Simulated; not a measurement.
Reactions of `[AlH2][SiH2][SiH2][SiH3]`.

Program: an electronic-structure code. Geometries: PBE0-D4/def2-TZVP. ΔE: electronic, gas phase. CCSD(T)/CBS adds triple-zeta CCSD(T) − MP2 to the extrapolated MP2 energy (def2 sets, frozen cores). This one scheme is used for every species. DFT in def2-TZVPP. For Ge outer-core shells are correlated without core-valence functions, which leaves a few kJ/mol of doubt a bond. Scalar relativity is left out up to krypton. One conformer a species, not always the lowest. Close contacts that the SMILES don't draw, and that count in the energies: H···Al 2.01 Å in `[AlH2][SiH2][SiH2][SiH3]`.

```json
{"reaction": "`[AlH2][SiH2][SiH2][SiH3]` + `C=C(C)C=O` → `O=C[SiH2][SiH2][AlH2]` + `C=C(C)[SiH3]`", "PBE-D4 (kJ/mol)": "74", "B2PLYP (kJ/mol)": "51", "PBE0-D4 (kJ/mol)": "75", "CCSD(T)/CBS(def2) (kJ/mol)": "58"}
{"reaction": "`[AlH2][SiH2][SiH2][SiH3]` + H–F → `F[SiH2][SiH3]` + `[AlH2][SiH3]`", "PBE-D4 (kJ/mol)": "-62", "B2PLYP (kJ/mol)": "-109", "PBE0-D4 (kJ/mol)": "-67", "CCSD(T)/CBS(def2) (kJ/mol)": "-87"}
{"reaction": "`[AlH2][SiH2][SiH2][SiH3]` + `CBCF` → `[SiH3][SiH2][SiH3]` + `CB[CH](F)[AlH2]`", "PBE-D4 (kJ/mol)": "15", "B2PLYP (kJ/mol)": "15", "PBE0-D4 (kJ/mol)": "22", "CCSD(T)/CBS(def2) (kJ/mol)": "16"}
{"reaction": "`[AlH2][SiH2][SiH2][SiH3]` + CH₄ → `C[SiH2][SiH2][AlH2]` + SiH₄", "PBE-D4 (kJ/mol)": "46", "B2PLYP (kJ/mol)": "19", "PBE0-D4 (kJ/mol)": "41", "CCSD(T)/CBS(def2) (kJ/mol)": "28"}
{"reaction": "`[AlH2][SiH2][SiH2][SiH3]` + `S[SiH2][SiH2][GeH3]` → `[SiH3][SiH2][SiH2][SiH2][GeH3]` + `[AlH2][SiH2]S`", "PBE-D4 (kJ/mol)": "20", "B2PLYP (kJ/mol)": "9", "PBE0-D4 (kJ/mol)": "18", "CCSD(T)/CBS(def2) (kJ/mol)": "13"}
{"reaction": "`[AlH2][SiH2][SiH2][SiH3]` + `CSS` → `CSS[SiH2][SiH3]` + `[AlH2][SiH3]`", "PBE-D4 (kJ/mol)": "-16", "B2PLYP (kJ/mol)": "-38", "PBE0-D4 (kJ/mol)": "-19", "CCSD(T)/CBS(def2) (kJ/mol)": "-33"}
{"reaction": "`[AlH2][SiH2][SiH2][SiH3]` + `O[SiH3]` → `[AlH2][SiH2]O[SiH3]` + `[SiH3][SiH3]`", "PBE-D4 (kJ/mol)": "-32", "B2PLYP (kJ/mol)": "-77", "PBE0-D4 (kJ/mol)": "-40", "CCSD(T)/CBS(def2) (kJ/mol)": "-62"}
{"reaction": "`[AlH2][SiH2][SiH2][SiH3]` + `N=CO` → `O/C=N/[SiH3]` + `[AlH2][SiH2][SiH3]`", "PBE-D4 (kJ/mol)": "-6", "B2PLYP (kJ/mol)": "-42", "PBE0-D4 (kJ/mol)": "-11", "CCSD(T)/CBS(def2) (kJ/mol)": "-28"}
{"reaction": "`[AlH2][SiH2][SiH2][SiH3]` + `C=O` → `O=C[SiH2][SiH2][AlH2]` + SiH₄", "PBE-D4 (kJ/mol)": "42", "B2PLYP (kJ/mol)": "22", "PBE0-D4 (kJ/mol)": "46", "CCSD(T)/CBS(def2) (kJ/mol)": "35"}
{"reaction": "`[AlH2][SiH2][SiH2][SiH3]` + GeH₄ → `[SiH3][SiH2][SiH2][GeH3]` + `[AlH3]`", "PBE-D4 (kJ/mol)": "15", "B2PLYP (kJ/mol)": "-3", "PBE0-D4 (kJ/mol)": "12", "CCSD(T)/CBS(def2) (kJ/mol)": "2"}
```

Largest T1 diagnostic: 0.016, for `O=C[SiH2][SiH2][AlH2]`.

Wall-clock times of runs on species here (2 to 17 atoms): PBE-D4/def2-TZVPP single point (28 runs), 0.2 to 4.1 s each on 2 to 8 threads, plus one NVIDIA H100 GPU for one of the runs; PBE0-D4/def2-TZVPP single point (28 runs), 0.15 to 6.5 s each on 2 to 8 threads, plus one NVIDIA H100 GPU for one of the runs; PBE0-D4/def2-TZVP relaxation (28 runs), 0.76 s to 2.9 min each on 2 to 8 threads, plus one NVIDIA H100 GPU for one of the runs; CCSD(T)/def2-TZVPP single point (28 runs), 0.25 s to 16 min each on 2 to 8 threads, plus one NVIDIA H100 GPU for one of the runs; PBE0-D4/def2-TZVP vibrational analysis (21 runs), 1.2 s to 4 min each on 2 to 8 threads. They ran on various Arm Neoverse and Intel Xeon processors (where recorded). Some hosts and some GPUs were shared with other jobs. The program was a development build.
